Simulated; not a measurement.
Gas-phase electronic energies from the program, PBE0-D4/def2-TZVP geometries. CBS: MP2 limit from def2 TZ/QZ plus the TZ coupled-cluster correction, frozen cores. This one scheme is used for every species. Functionals use def2-TZVPP. For Ge outer-core shells are correlated without core-valence functions, which leaves a few kJ/mol of doubt a bond. Scalar relativity is left out up to krypton. One conformer a species, not always the lowest.

Consider the cleavage of the Si–Ge bond: `C[SiH](F)[GeH3]` + `BO` → `BO[SiH](C)F` + GeH₄.

`C[SiH](F)[GeH3]`:

Cartesian coordinates in Å:
```
C 0.754 0.605 -1.458
Si 0.551 0.530 0.387
F 1.935 0.031 1.041
Ge -1.171 -0.977 1.050
H -0.163 0.982 -1.920
H 1.572 1.275 -1.730
H 0.963 -0.383 -1.875
H 0.283 1.888 0.934
H -2.522 -0.503 0.481
H -0.902 -2.393 0.511
H -1.298 -1.054 2.579
```

`BO`:

Z-matrix (Å, degrees):
```
B
O 1 1.348
H 1 1.196 2 116.8
H 1 1.202 2 120.7 3 -180.0
H 2 0.961 1 113.5 3 180.0
```

`BO[SiH](C)F`:

Z-matrix (Å, degrees):
```
Si
O 1 1.648
F 1 1.594 2 106.8
C 1 1.841 2 109.1 3 118.2
H 1 1.481 2 109.5 3 -115.9
B 2 1.349 1 132.4 3 102.9
H 4 1.093 1 110.6 2 63.5
H 4 1.092 1 110.6 2 -56.4
H 4 1.092 1 110.7 2 -176.6
H 6 1.198 2 118.1 1 -178.1
H 6 1.203 2 120.0 1 2.3
```

GeH₄:

Z-matrix (Å, degrees):
```
Ge
H 1 1.534
H 1 1.534 2 109.5
H 1 1.534 2 109.5 3 -120.0
H 1 1.534 2 109.5 3 120.0
```

(1) Is it downhill or uphill in electronic energy at CCSD(T)/CBS, and by how much? (An estimate is asked.)

(2) What do these levels give: PBE0-D4, PBE, r2SCAN, SCS-MP2/def2-TZVPP, SCS-MP2/def2-QZVPP, MP2/CBS(def2)? (Estimate.)

Largest T1 diagnostic among the species: 0.014.

Answers

(1) The calculation gave: Downhill: ΔE = -1.04 eV.

(2) The calculation gave: PBE0-D4 -0.90, PBE -0.82, r2SCAN -1.02, SCS-MP2/def2-TZVPP -1.13, SCS-MP2/def2-QZVPP -1.14, MP2/CBS(def2) -1.08 eV.

In def2-TZVPP, CCSD(T) changes the Hartree–Fock value by +0.26 eV (the triples alone add +0.03 eV) and MP2 changes it by +0.23 eV. From PBE to PBE0 (25 % exact exchange), in def2-TZVPP and without D4, ΔE moves by −0.09 eV.

Wall-clock times of runs on species here (5 to 11 atoms): PBE0-D4/def2-TZVPP single point (4 runs), 0.65 to 3.2 s each on 2 to 4 threads; PBE0-D4/def2-TZVP relaxation (4 runs), 2.5 to 36 s each on 2 to 4 threads; PBE0-D4/def2-TZVP vibrational analysis (3 runs), 13 s to 3 min each on 2 to 4 threads; MP2/def2-QZVPP single point (2 runs), 18 to 27 s each on 4 threads; CCSD(T)/def2-QZVPP single point (2 runs), 33 to 37 s each on 2 threads; CCSD(T)/def2-TZVPP single point (4 runs), 2.5 s to 2.3 min each on 2 to 4 threads. They ran on Arm Neoverse V2 or Intel Xeon Platinum 8259CL (where recorded). Some hosts were shared, so the times are rough. The program was a development build.
